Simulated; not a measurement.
An input meant for C2H8AlN⁻, that is AlMe2(NH2) with one electron more (charge -1, doublet; scaled by 0.96).

```yaml
crystal:
  periodic: [false, false, false]
  atoms:
    - {symbol: Al, position_ang: [-0.088828, -0.152253, 0.000730]}
    - {symbol: C, position_ang: [1.800517, -0.212197, -0.011285]}
    - {symbol: H, position_ang: [2.188779, -1.203924, -0.040994]}
    - {symbol: D, position_ang: [2.204926, 0.263515, 0.854424]}
    - {symbol: H, position_ang: [2.197291, 0.312804, -0.851499]}
    - {symbol: C, position_ang: [-1.072436, 1.462012, 0.005596]}
    - {symbol: H, position_ang: [-2.126584, 1.310926, 0.040610]}
    - {symbol: H, position_ang: [-0.861566, 2.042367, -0.865082]}
    - {symbol: H, position_ang: [-0.808042, 2.072010, 0.840519]}
    - {symbol: N, position_ang: [-0.954493, -1.638146, 0.008185]}
    - {symbol: H, position_ang: [-0.547268, -2.531566, 0.001099]}
    - {symbol: H, position_ang: [-1.932296, -1.725558, 0.017688]}
basis:
  gaussian: {orbitals: def2-SVP, final_grid: {core_spheres: 8, valence_spheres: 7, degree: 23}}
total_charge: -1
magnetization: {spin_polarized: true, initial_magnetization: 1}
hamiltonian: {xc: {name: r2SCAN0}}
accuracy: high
scf: {omitted_lower_state_checks: [starts]}
```

```sh
$ dft run in.yaml --threads 4 --pin off --events-out ev --progress --plain --max-ram 3916MiB
```

It prints (some lines left out):

```
Error: YAML parse error: error: line 7 column 16: `D` is not an element symbol (H … Og, case-exact)
 --> <input>:7:16
5 |     - {symbol: C, position_ang: [1.800517, -0.212197, -0.011285]}
6 |     - {symbol: H, position_ang: [2.188779, -1.203924, -0.040994]}
7 |     - {symbol: D, position_ang: [2.204926, 0.263515, 0.854424]}
8 |     - {symbol: H, position_ang: [2.197291, 0.312804, -0.851499]}
9 |     - {symbol: C, position_ang: [-1.072436, 1.462012, 0.005596]}
```

In this input an element symbol is wrong. The input was rejected before any iteration.

Timing: the calculation behind this (12 atoms in its input) lasted 0.05 s of wall time on 4 threads of Arm Neoverse V2. The host was shared with other jobs. The program was a development build.
